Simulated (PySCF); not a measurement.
## Distorted geometries of Ra(OCH3)2

Ra(OCH3)2 (singlet). PySCF 2.14.0, RKS PBE0, Ra CRENBL with ECP78, O def2-SVP, C def2-SVP, H def2-SVP; non-relativistic Hamiltonian with scalar-relativistic core potentials where named; density fitting; no spin-orbit coupling. Relaxed geometry:

```xyz
11

Ra   -0.1944    1.8776    0.0000
O    -0.0340    0.5769    1.9599
C     0.0502   -0.4159    2.8981
H    -0.9448   -0.8020    3.2228
H     0.6161   -1.3112    2.5503
H     0.5571   -0.0883    3.8356
O    -0.0340    0.5769   -1.9599
C     0.0502   -0.4159   -2.8981
H    -0.9448   -0.8020   -3.2228
H     0.5571   -0.0883   -3.8356
H     0.6161   -1.3112   -2.5503
```

Q: Order these distorted geometries by energy above the relaxed one, lowest first.
A.
```xyz
11

Ra   -0.1444    1.7925   -0.0247
O    -0.0539    0.5777    1.9297
C     0.2926   -0.3475    2.9416
H    -0.9559   -0.8538    3.2323
H     0.6016   -1.2875    2.7595
H     0.5684    0.0154    3.7694
O     0.0249    0.4642   -1.9611
C    -0.1849   -0.3466   -2.8854
H    -0.9130   -0.7741   -3.1881
H     0.5564   -0.1526   -3.9791
H     0.5029   -1.2911   -2.5942
```
B.
```xyz
11

Ra   -0.1411    1.8583    0.0365
O    -0.0558    0.5884    2.0119
C     0.1389   -0.4156    2.8689
H    -0.9990   -0.7764    3.2232
H     0.5306   -1.2406    2.5595
H     0.5116   -0.0998    3.8686
O    -0.0165    0.4196   -1.9127
C     0.1179   -0.3989   -2.9383
H    -0.9089   -0.7495   -3.3075
H     0.5988   -0.1005   -3.8652
H     0.5182   -1.2886   -2.5448
```
C.
```xyz
11

Ra   -0.1733    1.8619   -0.0084
O    -0.0684    0.6220    1.9691
C     0.0323   -0.4081    2.9048
H    -0.9076   -0.8164    3.2815
H     0.5931   -1.3335    2.4905
H     0.5566   -0.0559    3.7806
O    -0.0292    0.5790   -1.9379
C     0.0660   -0.4371   -2.9191
H    -0.8891   -0.7767   -3.2086
H     0.5469   -0.0984   -3.8054
H     0.5673   -1.3402   -2.5471
```

A: C (0.24 eV), B (1.19 eV), A (4.45 eV).

Q: Which forces (eV/Å) act in the one that lies 0.24 eV up?

A: 
```
Ra  -0.04  0.45  0.06
O   -0.23 -0.96  0.74
C    0.84 -0.25 -1.92
H   -0.81 -0.04  0.00
H   -0.45  0.99  0.53
H    0.67  0.06  0.90
O    0.23 -1.09 -1.16
C    0.36  1.23  2.71
H   -1.95 -0.59 -0.65
H    0.91  0.44 -1.29
H    0.47 -0.23  0.07
```
Forces carry noise of the integration grid, about 0.01 to 0.03 eV/Å.

No frequency check is given that shows the relaxed geometry to be a minimum, and it was reached by following one of several unstable modes of a saddle point.

Run times: 4 timed runs behind this (inputs of 11 atoms) took 4.6 s to 2.2 min of wall time each, on 2 threads of Arm Neoverse V2. The hosts were shared, so the times are rough.
